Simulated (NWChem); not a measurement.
```tsv
	SMILES	formula	geometry optimised at
A	[SiH3]B(Cl)Cl	BSiH3Cl2	PBE0/def2-SVP
B	F[Se]Br	SeBrF	PBE0/def2-SVP
C	[SiH3]CN[SiH3]	CH9NSi2	PBE0/def2-SVP
D	C1CC(=C1)Cl	C4H5Cl	B3LYP/6-31G* (spherical d)
```

Q: Rank by dipole moment, lowest first, as NWChem gives it at PBE/cc-pVDZ. Flexible species stand in one conformer each, which need not be the lowest.

A: A (0.25 D), C (0.71 D), B (1.40 D), D (1.65 D)
